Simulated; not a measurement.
The structure below was handed to an optimiser as a first guess. Al2(mu-OH)2H4 (intended: bonds 4 Al–H, 4 Al–O, 2 H–O), every atom displaced at random, sigma 0.40 A.

```xyz
10

Al     1.9365     0.1427     0.1555
Al    -1.4732     0.3359    -0.3443
O      0.1247     0.8441     0.0034
H     -0.6754     1.9817    -0.6142
H      1.0868     0.1370     1.5246
H      2.4029     0.1174    -1.9192
O     -0.0003    -0.8655     0.5401
H      0.6246    -2.3956     0.1721
H     -2.0489    -0.1273     1.6498
H     -1.9776    -0.1704    -1.1679
```
Charge 0, spin multiplicity 1.

Question: What does the optimisation end at, by PBE/def2-TZVP, restricted?

Answer: After 12 energy evaluations the energy has fallen by 384.2 kcal/mol and the intended bonds are there. Against the start: Newly counted as bonds: Al1–H6 (2.13 → 1.59 Å), Al2–H9 (2.13 → 1.59 Å), O3–H4 (1.52 → 0.97 Å), O7–H8 (1.69 → 0.97 Å). The end point (C2h): minimum.

Final geometry:
```xyz
10

Al     1.4131     0.1484     0.0373
Al    -1.4131    -0.1480    -0.0366
O     -0.1272     1.2235    -0.0415
H     -0.1885     1.9627    -0.6643
H      2.1374     0.1724     1.4575
H      2.2022     0.2833    -1.3416
O      0.1273    -1.2233     0.0397
H      0.1887    -1.9642     0.6605
H     -2.1992    -0.2825     1.3441
H     -2.1407    -0.1722    -1.4551
```

Bonds are judged by distance (1.2 times the sum of covalent radii, 1.32 for bridging hydrogen, 1.5 where pieces are held stiffly; atoms across a flat four-ring of two O, N, S or halogen bridges, and doubly bridged s-block atoms, are not joined).
